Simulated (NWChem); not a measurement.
CH8BN; SMILES of its parts BC.N

```xyz
11

B      0.7015    -0.0777     0.0000
H      1.3812     0.0424    -1.0181
H      1.3812     0.0424     1.0181
C     -0.2746    -1.3592     0.0000
H      0.3288    -2.2818     0.0000
H     -0.9278    -1.4225    -0.8907
H     -0.9278    -1.4225     0.8907
N     -0.2460     1.2688     0.0000
H     -0.8486     1.2944    -0.8243
H      0.3234     2.1152     0.0000
H     -0.8486     1.2944     0.8243
```
Atoms are numbered in this order, from 1.

All runs: NWChem. Pople sets run with spherical d functions. The geometry was optimised at PBE0/def2-SVP. Vertical excitations in the gas phase; the lowest state need not have the same character in each row.

```
level                                     lowest excitation, singlet (eV)  oscillator strength of that lowest state  lowest state with f > 0.02, singlet (eV)  orbital gap (eV)
----------------------------------------  -------------------------------  ----------------------------------------  ----------------------------------------  ----------------
PBE/6-31+G*, TDA                                                     4.73                                     0.002                                      6.44              4.71
B3LYP/6-31+G*, TDA                                                   5.38                                     0.003                                      7.02              6.25
BHandHLYP/6-31+G*, TDA                                                  …                                     0.007                                         …                 …
LDA (Slater exchange, VWN5)/6-31+G*, TDA                             4.68                                     0.002                                      6.49              4.67
```

Problem. Complete the blanks.

Solution. 
- BHandHLYP/6-31+G*, TDA, lowest excitation, singlet (eV): 6.32
- BHandHLYP/6-31+G*, TDA, lowest state with f > 0.02, singlet (eV): 7.84
- BHandHLYP/6-31+G*, TDA, orbital gap (eV): 8.49
